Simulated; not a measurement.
Values are calculated unless marked as measured or tabulated.
Initial-state core-level shifts of the uranium ion U+ when its valence configuration changes from [Rn] 5f3 7s2. Level of theory: Dirac Kohn-Sham, PBE, spin-unpolarised, spherical densities, finite nucleus; open shells fill j = l - 1/2 first; Fermi nuclear charge, rms radius 5.8571 fm (a radial shooting solver on a logarithmic mesh with Libxc functionals). Shifts are changes of the shell-averaged eigenvalues in eV (positive: less bound); the change of the density at the nucleus, which sets a Mossbauer isomer shift, is in e/bohr^3, on a base of 6.135e+06.

[
 {"valence": "5f3 6d0.5 7s1.5", "2p": "+0.766", "4d": "+0.749", "5d": "+0.759", "6p": "+0.687", "density at nucleus": "-107.1"},
 {"valence": "5f3 6d2", "2p": "+2.848", "4d": "+2.790", "5d": "+2.838", "6p": "+2.618", "density at nucleus": "-393.0"},
 {"valence": "5f3 6d1 7s1", "2p": "+1.498", "4d": "+1.466", "5d": "+1.487", "6p": "+1.355", "density at nucleus": "-208.3"},
 {"valence": "5f3 7s1 7p1", "2p": "-0.948", "4d": "-0.949", "5d": "-0.946", "6p": "-0.914", "density at nucleus": "-165.6"},
 {"valence": "5f4 6d1", "2p": "+6.507", "4d": "+6.714", "5d": "+6.448", "6p": "+4.493", "density at nucleus": "-466.4"},
 {"valence": "5f1 7s2 7p2", "2p": "-15.647", "4d": "-16.219", "5d": "-14.921", "6p": "-9.287", "density at nucleus": "+442.0"},
 {"valence": "5f4 7s1", "2p": "+5.415", "4d": "+5.651", "5d": "+5.341", "6p": "+3.387", "density at nucleus": "-300.6"},
 {"valence": "5f2 6d1 7s2", "2p": "-4.726", "4d": "-5.040", "5d": "-4.527", "6p": "-2.249", "density at nucleus": "+131.6"},
 {"valence": "5f5", "2p": "+9.139", "4d": "+9.551", "5d": "+9.110", "6p": "+5.911", "density at nucleus": "-518.0"}
]

Cost: 10 timed runs behind this took 0.26 to 0.3 s of wall time each (median 0.28 s), on one thread of Arm Neoverse N1. The hosts were shared with other jobs.
